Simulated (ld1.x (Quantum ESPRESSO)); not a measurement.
**Building the ultrasoft potential for antimony (LDA (PZ), scalar-relativistic).**

```json
{
 "Element": "Sb (Z = 51)",
 "Generator": "ld1.x (Quantum ESPRESSO) 7.5",
 "Type": "ultrasoft",
 "Functional": "LDA (PZ)",
 "Relativity": "scalar-relativistic",
 "Frozen core": "[Ar] 3d10 4s2",
 "Valence charge": "21",
 "Reference configuration": "4p6 4d10 5s2 5p2 (charge +1)",
 "Partial waves": "5s (bound): rcut 1.30, rcutus 1.65 bohr; 5s channel at 1.85 Ry: rcut 1.30, rcutus 1.65 bohr; 4p (bound): rcut 1.10, rcutus 1.25 bohr; 5p (bound): rcut 1.10, rcutus 1.25 bohr; 4d (bound): rcut 0.95, rcutus 1.10 bohr; 4d channel at -2.55 Ry: rcut 0.95, rcutus 1.10 bohr; 4f channel at 0.45 Ry: rcut 1.10, rcutus 1.50 bohr",
 "Local potential": "all-electron potential smoothed inside 1.25 bohr (lloc = -1)",
 "Core correction": "none",
 "Augmentation charge": "PSQ, inside the norm-conserving radii"
}
```

All-electron outer shells of the reference configuration (LDA (PZ), scalar-relativistic, ld1.x):

```json
{"shell": "4s", "level (eV)": "-157.07", "outermost node (bohr)": "0.39", "outermost maximum (bohr)": "0.73"}
{"shell": "4p", "level (eV)": "-110.17", "outermost node (bohr)": "0.39", "outermost maximum (bohr)": "0.76"}
{"shell": "4d", "level (eV)": "-42.09", "outermost node (bohr)": "0.38", "outermost maximum (bohr)": "0.84"}
{"shell": "5s", "level (eV)": "-20.96", "outermost node (bohr)": "0.95", "outermost maximum (bohr)": "1.86"}
{"shell": "5p", "level (eV)": "-12.23", "outermost node (bohr)": "1.04", "outermost maximum (bohr)": "2.24"}
```

Problem. Does this generation succeed?

Solution. No. ld1.x (Quantum ESPRESSO) 7.5 stopped with "chargeps: negative rho": the pseudo-density turned negative during the self-consistent test, most likely because a state had been found with a wrong node count and its wave set to zero before. Before that it printed "Warning: n=1, l=0 expected 0 nodes, found 1".

Cost: the calculation behind this lasted 0.68 s of wall time on one thread (processor not recorded).
